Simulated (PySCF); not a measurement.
ZrEt2(OMe)2, C₆H₁₆O₂Zr (singlet state).
SMILES: `C[CH2][Zr]([CH2]C)([O]C)[O]C`

The closed-shell ground state was solved at several levels (PySCF, density fitting, gas phase). Geometry: PBE0-D3(BJ)/def2-SVP; no solvent, vibrations or thermal averaging. Atoms past krypton carry effective core potentials; spin–orbit coupling is left out.

```json
{"level": "PBE0/pcSseg-1 (def2-TZVP on Zr)", "basis functions": "256", "HOMO (eV)": "-6.48", "LUMO (eV)": "-0.36", "gap (eV)": "6.12", "dipole (D)": "2.03"}
{"level": "KT2/pcSseg-1 (def2-TZVP on Zr)", "basis functions": "256", "HOMO (eV)": "-5.29", "LUMO (eV)": "-1.48", "gap (eV)": "3.81", "dipole (D)": "2.04"}
```

Problem. Estimate the row for PBE0/def2-SVPD, a basis of 328 functions; the other rows only guide the guess.

Solution. HOMO -6.50 eV, LUMO -0.38 eV, gap 6.12 eV, dipole 1.73 D.

Problem. How far do the dipole and the HOMO energy spread over the levels?

Solution. The dipole runs from 1.73 to 2.04 D (mean 1.94 D) and the HOMO from -6.50 to -5.29 eV.

Wall times with 25 atoms in the input: PBE0/pcSseg-1 Zr:def2-TZVP NMR shielding, 3.3 min; KT2/pcSseg-1 Zr:def2-TZVP NMR shielding, 3.8 min; TDDFT PBE0/def2-SVPD, 5.2 min. They ran on one thread of AMD EPYC. The times give a sense of scale, and aren't a controlled comparison. The hosts were shared, so the times are rough.
